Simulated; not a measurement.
Reactions of CH6BFGe, SMILES `B[CH](F)[GeH3]`.

Calculated with an electronic-structure code (gas phase, PBE0-D4/def2-TZVP geometries, no zero-point term in ΔE). CCSD(T)/CBS adds triple-zeta CCSD(T) − MP2 to the extrapolated MP2 energy (def2 sets, frozen cores). This one scheme is used for every species. Functionals use def2-TZVPP. For Ga, Ge outer-core shells are correlated without core-valence functions, which leaves a few kJ/mol of doubt a bond. Scalar relativity is left out up to krypton. Each species was taken in one conformer, which may not be the lowest.

```
                                                                                 reaction  ωB97M-V (kJ/mol)  r2SCAN-D4 (kJ/mol)  ωB97X-V (kJ/mol)  PBE-D4 (kJ/mol)
                           `B[CH](F)[GeH3]` + `CC[SiH2]C` → `BC[SiH2]CC` + `F[CH2][GeH3]`                 3                   8                 0               10
                     `B[CH](F)[GeH3]` + `C[Si](O)(O)O` → `BO[Si](C)(O)O` + `F[CH2][GeH3]`              -111                -105              -115              -98
`B[CH](F)[GeH3]` + `[OH][Ga]([Cl])[O][SiH3]` → `B[O][Ga]([Cl])[O][SiH3]` + `F[CH2][GeH3]`              -108                -101              -112              -94
                                           `B[CH](F)[GeH3]` + NH₃ → `BN` + `F[CH2][GeH3]`              -122                -117              -125             -114
                                             `B[CH](F)[GeH3]` + H₂ → `F[CH2][GeH3]` + BH₃                13                  24                 6               30
                                      `B[CH](F)[GeH3]` + `C=N` → `C=N[CH](F)[GeH3]` + BH₃                66                  68                58               72
                                             `B[CH](F)[GeH3]` + H₂ → `B[CH2][GeH3]` + H–F              -123                -116              -123             -111
                                       `B[CH](F)[GeH3]` + `OCF` → `BOCF` + `F[CH2][GeH3]`              -110                -104              -114              -97
                                 `B[CH](F)[GeH3]` + `C=C=NC` → `BCN=C=C` + `F[CH2][GeH3]`                24                  29                19               32
```

(1) Give the CCSD(T)/CBS values in the same order. (Estimate.)

Largest T1 diagnostic: 0.014, for `B[O][Ga]([Cl])[O][SiH3]`.

Results:

(1) The program gave: 1, -113, -109, -121, 10, 63, -138, -112, 22 kJ/mol.

Wall-clock times of runs on species here (2 to 16 atoms): PBE-D4/def2-TZVPP single point (20 runs), 0.1 to 4.3 s each on 2 to 4 threads, plus one NVIDIA H100 GPU for 2 of the runs; B97M-V/def2-TZVPP single point (15 runs), 0.15 to 11 s each on 2 to 4 threads, plus one NVIDIA H100 GPU for one of the runs; wB97M-V/def2-TZVPP single point (20 runs), 0.15 to 19 s each on 2 to 4 threads, plus one NVIDIA H100 GPU for 2 of the runs; PBE0-D4/def2-TZVP vibrational analysis (15 runs), 0.15 s to 3 min each on 2 to 4 threads, plus one NVIDIA H100 GPU for one of the runs. They ran on various AMD EPYC, Arm Neoverse and Intel Xeon processors (where recorded). Some hosts and some GPUs were shared, so the times are rough. The program was a development build.
